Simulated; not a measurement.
Reaction (homolysis of the C–Ga bond): `C[C](=O)[GaH2]` → `C[C]=O`• + `[GaH2]`•

Computed with an electronic-structure code on PBE0-D4/def2-TZVP structures; ΔE is electronic, products minus reactants. CCSD(T)/CBS adds triple-zeta CCSD(T) − MP2 to the extrapolated MP2 energy (def2 sets, frozen cores). DFT in def2-TZVPP. B3LYP here is the variant with VWN-RPA as its local correlation; programs differ in this. No spin–orbit coupling; open shells (•) take unrestricted orbitals. For Ga outer-core shells are correlated without core-valence functions, which leaves a few kJ/mol of doubt a bond. Scalar relativity is left out up to krypton.

CCSD(T)/CBS gives +276.1 kJ/mol.

Problem. Another level gave +242.4 kJ/mol. Which?
A. revPBE-D4/def2-TZVPP
B. B3LYP/def2-TZVPP
C. B97M-V/def2-TZVPP
D. BHLYP-D4/def2-TZVPP

Solution. D. BHLYP-D4 242.4, revPBE-D4 248.2, B3LYP 233.8, B97M-V 261.3 kJ/mol.

Largest T1 diagnostic among the species: 0.019.

At CCSD(T), def2-SVP lies −26.9 kJ/mol from the extrapolated value and def2-TZVPP −14.1 kJ/mol: correlation converges slowly with the basis, and small sets miss more of it in the bonded molecule than in its fragments. In def2-TZVPP, CCSD(T) changes the Hartree–Fock value by +103.6 kJ/mol (the triples alone add +8.5 kJ/mol) and MP2 changes it by +113.1 kJ/mol; breaking electron pairs costs correlation energy, which Hartree–Fock lacks.

CCSD(T)/CBS has its own doubt, a few kJ/mol and more with outer-core shells, so smaller differences from it don't rank the levels.

Wall times of runs on species here (3 to 9 atoms): PBE-D4/def2-TZVPP single point (3 runs), 1.4 to 3.1 s each; BHLYP-D4/def2-TZVPP single point (3 runs), 1.5 to 3.9 s each; B97M-V/def2-TZVPP single point (3 runs), 4.9 to 13 s each; PBE0-D4/def2-TZVP vibrational analysis (2 runs), 39 s to 2.6 min each. They ran on 2 threads of Arm Neoverse V2 (where recorded). Some hosts were shared, so the times are rough. The program was a development build.
